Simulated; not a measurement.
Reactions of `COC#C[SiH3]`.

Program: an electronic-structure code. Geometries: PBE0-D4/def2-TZVP. ΔE: electronic, gas phase. CCSD(T)/CBS is the MP2 limit (def2-TZVPP, def2-QZVPP) plus CCSD(T) − MP2 in def2-TZVPP, frozen cores. This one scheme is used for every species. Triplets are unrestricted, without spin–orbit coupling. For Ge outer-core shells are correlated without core-valence functions, which leaves a few kJ/mol of doubt a bond. Scalar relativity is left out up to krypton. Each species was taken in one conformer, which may not be the lowest.

```
                                                          reaction  CCSD/CBS(def2) (kcal/mol)  CCSD(T)/CBS(def2) (kcal/mol)
`COC#C[SiH3]` + `[SH][GeH2][Cl]` → `C[S][GeH2][Cl]` + `OC#C[SiH3]`                       -7.2                          -7.5
                                     `COC#C[SiH3]` → `C#COC[SiH3]`                       16.2                          16.2
                                   `COC#C[SiH3]` → `CC1[SiH2]C1=O`                       -6.0                          -7.7
                  `COC#C[SiH3]` → `[CH2]` (triplet) + `OC#C[SiH3]`                       91.9                          94.6
                                   `COC#C[SiH3]` → `[SiH3]OC1=CC1`                       -8.8                          -8.7
                                `COC#C[SiH3]` → `C#COC` + `[SiH2]`                       66.2                          67.4
                                    `COC#C[SiH3]` → `C[SiH]1C=CO1`                      -58.3                         -58.7
                                   `COC#C[SiH3]` → `O=C1CC[SiH2]1`                      -31.5                         -32.1
                                   `COC#C[SiH3]` → `C=C1[SiH2]C1O`                       23.9                          18.6
                                   `COC#C[SiH3]` → `[SiH3]C1=CCO1`                       -3.8                          -4.7
```

Largest T1 diagnostic: 0.023, for `C=C1[SiH2]C1O`.

Wall times of runs on species here (3 to 11 atoms): PBE0-D4/def2-TZVPP single point (14 runs), 0.25 to 7 s each; MP2/def2-QZVPP single point (11 runs), 12 to 30 s each; PBE0-D4/def2-TZVP relaxation (14 runs), 1.3 to 57 s each; PBE0-D4/def2-TZVP vibrational analysis (8 runs), 0.9 s to 2.4 min each. They ran on 2 to 4 threads of various AMD EPYC, Arm Neoverse and Intel Xeon processors (where recorded). Some hosts were shared, so the times are rough. The program was a development build.
